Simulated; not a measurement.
Coupled-cluster run, CH7AlOSi.

```yaml
crystal:
  periodic: [false, false, false]
  atoms:
    - {symbol: O, position_ang: [-0.479483, 0.722021, -0.857541]}
    - {symbol: C, position_ang: [-0.614224, 0.798762, 0.604973]}
    - {symbol: Si, position_ang: [0.199273, -0.882598, 1.122043]}
    - {symbol: Al, position_ang: [0.784792, -0.768644, -1.265865]}
    - {symbol: H, position_ang: [-0.600413, 1.568920, -1.298348]}
    - {symbol: H, position_ang: [-0.050706, 1.662260, 0.964638]}
    - {symbol: H, position_ang: [-1.671530, 0.927218, 0.841222]}
    - {symbol: H, position_ang: [-0.868816, -1.766932, 1.670501]}
    - {symbol: H, position_ang: [1.145343, -0.601930, 2.239518]}
    - {symbol: H, position_ang: [2.153737, -0.038853, -1.642449]}
    - {symbol: H, position_ang: [0.067527, -1.677222, -2.358092]}
basis:
  gaussian: {orbitals: def2-TZVPP}
correlation: {method: ccsd_t}
output: {orbitals: {seedname: orbitals}}
```

```sh
$ dft run in.yaml --threads 2 --pin off --events-out ev --progress --plain --max-ram 4352MiB
```

Output of the program, abridged:

```
Functional definition: HF
  name "HF"
  cite "Fock, Z. Phys. 61, 126 (1930) doi:10.1007/BF01340294"
  parent pbe
  exchange = exact_x
  correlation = 0
1418 factors; integrals over basis functions are off by at most 1.2e-3 eV
mean field evaluation 1: about -17622.1685 eV, gradient 2.9e1 eV
mean field evaluation 2: about -17622.4204 eV, gradient 3.0e1 eV
mean field evaluation 4: about -17624.9020 eV, gradient 4.2e0 eV
mean field evaluation 8: about -17624.9640 eV, gradient 2.4e-1 eV
mean field -17624.96437399 eV, -647.7054941141 hartree, gradient 6.6e-6 eV, S^2 0.000000; 0 other end points of the search recorded, 0 dependent functions left out
12 core orbitals not correlated: weight in the atoms' cores, before any rotation towards them, 1.000 or more for the frozen orbitals, at most 0.000 for the correlated occupied ones
reference -17624.96437399 eV, -647.7054941141 hartree; 12, 12 occupied and 220, 220 virtual orbitals, 1418 factors
second order -17.04410547 eV of doubles, -0.00000000 eV of singles
cycle   1  -17.82388705 eV  change   -7.8e-1 eV  update   9.5e-2
cycle   2  -18.35883535 eV  change   -5.3e-1 eV  update   2.9e-2
cycle   3  -18.43618914 eV  change   -7.7e-2 eV  update   1.3e-2
cycle   4  -18.42776024 eV  change    8.4e-3 eV  update   3.5e-3
cycle   5  -18.42808653 eV  change   -3.3e-4 eV  update   1.4e-3
cycle   6  -18.42789779 eV  change    1.9e-4 eV  update   4.4e-4
cycle   7  -18.42763609 eV  change    2.6e-4 eV  update   1.5e-4
cycle   8  -18.42766571 eV  change   -3.0e-5 eV  update   5.9e-5
cycle   9  -18.42768049 eV  change   -1.5e-5 eV  update   2.1e-5
perturbative correction -0.66180287 eV, -0.0243208068 hartree
Total energy: -17644.05385735 eV, -648.4070196884 hartree
```

Run time 9.8 min (2 threads of an Arm Neoverse V1 on a shared host); peak host memory 1.9 GiB.

The correlation energy is -19.089 eV, 3.5 % of it from (T); the T1 diagnostic reads 0.0118.
